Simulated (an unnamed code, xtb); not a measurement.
Ranking isomers of C2HF3Ge

3 gas-phase structures of C2HF3Ge, from a drawn sample of its isomers (lower ones may exist). Each was relaxed with GFN2-xTB:

A. `C#[C][Ge]([F])([F])[F]`, a singlet
B. a singlet given by its coordinates
C. `FC#[C][GeH]([F])[F]`, a singlet

B (Å):

```yaml
atoms:
  - { symbol: C, position_ang: [-0.0169, 0.5788, -0.1826] }
  - { symbol: C, position_ang: [1.1633, 0.1191, 0.1657] }
  - { symbol: F, position_ang: [-2.6768, -0.2034, -0.4773] }
  - { symbol: F, position_ang: [1.5689, -1.1197, -0.1782] }
  - { symbol: F, position_ang: [2.1280, 0.7014, 0.8657] }
  - { symbol: Ge, position_ang: [-1.1276, -0.8137, -1.1769] }
  - { symbol: H, position_ang: [-0.3017, 1.5709, 0.1350] }
```

Close contacts (Å): C1–C2 1.31, C1–Ge6 2.04, C2–F4 1.35, C2–F5 1.33, F3–Ge6 1.81, C1–H7 1.08.

Make a reasoned guess at their ranking by r2SCAN-D4/def2-SVP single-point energy.

Calculated order at r2SCAN-D4/def2-SVP: A (0.0), B (117.2), C (160.7) kJ/mol.

Energies above the lowest of each column, in kJ/mol; the last columns are at PBE0-D4/def2-SVP geometries:

```
structure  GFN2-xTB  HF/STO-3G  r2SCAN-D4/def2-SVP  PBE0-D4/def2-SVP  CCSD(T)/def2-SVP + ΔMP2/def2-TZVPP
        A      18.6        0.0                 0.0               0.0                                 0.0
        B       0.0       96.5               117.2              86.7                               184.3
        C     119.8       59.0               160.7             153.0                               197.4
```

CCSD(T)/def2-SVP + ΔMP2/def2-TZVPP puts A lowest; GFN2-xTB picks B. The ΔMP2 step shifts differences by up to 21.9 kJ/mol, which makes them less sure. ΔMP2 is the change of the MP2 energy from the smaller to the larger basis.

Programs: unnamed code, xtb 6.7.1.

Wall time of the runs with 7 atoms in the input: unnamed code (18 runs), 0.2 to 80 s each. They ran on 2 threads of Arm Neoverse V2. Each time covers all that its run computed. The hosts were shared, so the times are rough. The unnamed code was a development build.
